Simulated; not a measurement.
Minus the highest occupied eigenvalue as an estimate of the ionisation energy, Rf to Rf13+. The LB94 potential has the -1/r tail that LDA and GGA lack but no energy functional. All-electron calculation, Dirac Kohn-Sham, LB94 model potential, spin-unpolarised, spherical densities, finite nucleus; open shells fill j = l - 1/2 first; Fermi nuclear charge, rms radius 5.95 fm (estimated from 0.836 A^(1/3) + 0.57 fm). Program: a radial shooting solver on a logarithmic mesh with Libxc functionals.

| species | configuration | HOMO | -e(HOMO) (eV) | <r> (bohr) | IE, NIST (eV) | kind |
|---|---|---|---|---|---|---|
| Rf | [Rn] 5f14 6d2 7s2 | 6d3/2 | 6.665 | 2.45 | 6.02 | theory |
| Rf+ | [Rn] 5f14 6d1 7s2 | 6d3/2 | 15.384 | 2.21 | 14.35 | theory |
| Rf2+ | [Rn] 5f14 7s2 | 7s1/2 | 25.643 | 2.73 | 23.84 | theory |
| Rf3+ | [Rn] 5f14 7s1 | 7s1/2 | 34.387 | 2.60 | 31.87 | theory |
| Rf4+ | [Rn] 5f14 | 5f7/2 | 63.697 | 0.944 | 64 | theory |
| Rf5+ | [Rn] 5f13 | 5f7/2 | 83.012 | 0.919 | 77 | theory |
| Rf6+ | [Rn] 5f12 | 5f7/2 | 103.42 | 0.896 | 102 | theory |
| Rf7+ | [Rn] 5f11 | 5f7/2 | 124.81 | 0.876 | 119 | theory |
| Rf8+ | [Rn] 5f10 | 6p3/2 | 145.14 | 1.34 | 146 | theory |
| Rf9+ | [Rn] 5f9 | 6p3/2 | 164.01 | 1.31 | 169 | theory |
| Rf10+ | [Rn] 5f8 | 6p3/2 | 183.43 | 1.28 | 193 | theory |
| Rf11+ | [Rn] 5f7 | 6p3/2 | 203.39 | 1.26 | 225 | theory |
| Rf12+ | [Rn] 5f6 | 6p3/2 | 223.86 | 1.23 | 244 | theory |
| Rf13+ | [Rn] 5f5 | 6p3/2 | 244.87 | 1.21 | 275 | theory |

Reference values: NIST Atomic Spectra Database (exp. = measured, semi-emp. = semi-empirical, theory = theoretical value adopted there). Spin polarisation and multiplet splitting are left out.

Beside tabulated values, note that spin-unpolarised runs miss the spin-polarisation part of the exchange energy of open shells.

Time and hardware: 14 timed runs behind this needed 0.23 to 5.5 s of wall time each (median 0.25 s), on one thread (processor not recorded).
